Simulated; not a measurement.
The numbers below are computed, except where a source is named.
Po6+, configuration [Xe] 4f14 5d9 6p1 (not the ground configuration). Level of theory: non-relativistic Kohn-Sham, PBE, spin-polarised, spherical densities, point nucleus; open shells are filled with parallel spins first (spin-orbit coupling, left out, can overturn this in heavy ions); relativity is left out, which matters for an element this heavy (a radial shooting solver on a logarithmic mesh with Libxc functionals).

Unscreened Slater integrals over Kohn-Sham orbitals (hartree). They are taken over the spin-up orbitals.

| integral | value |
|---|---|
| F0(6p,6p) | 0.42428 |
| F2(6p,6p) | 0.23519 |
| F0(6p,5d) | 0.51055 |
| F2(6p,5d) | 0.17843 |
| G1(6p,5d) | 0.055604 |
| G3(6p,5d) | 0.053958 |
| F0(6p,5p) | 0.52238 |
| F2(6p,5p) | 0.15597 |
| G0(6p,5p) | 0.028776 |
| G2(6p,5p) | 0.040181 |
| F0(6p,5s) | 0.52639 |
| G1(6p,5s) | 0.040915 |
| F0(5d,5d) | 0.81114 |
| F2(5d,5d) | 0.43205 |
| F4(5d,5d) | 0.29266 |
| F0(5d,5p) | 0.86962 |
| F2(5d,5p) | 0.45844 |
| G1(5d,5p) | 0.57682 |
| G3(5d,5p) | 0.36277 |
| F0(5d,5s) | 0.88929 |
| G2(5d,5s) | 0.43715 |
| F0(5p,5p) | 0.94571 |
| F2(5p,5p) | 0.51317 |
| F0(5p,5s) | 0.97231 |
| G1(5p,5s) | 0.67646 |
| F0(5s,5s) | 1.0019 |

Derived for the open shells (J is the average intra-shell exchange parameter used in DFT+U). 5d: Racah B = F2/49 - 5 F4/441 = 0.005499 hartree, C = 35 F4/441 = 0.02323 hartree, C/B = 4.22, F4/F2 = 0.677, J = (F2 + F4)/14 = 0.05176 hartree. 6p: J = F2/5 = 0.04704 hartree.

Time and hardware: the run behind this took 0.16 s on one thread (processor not recorded).
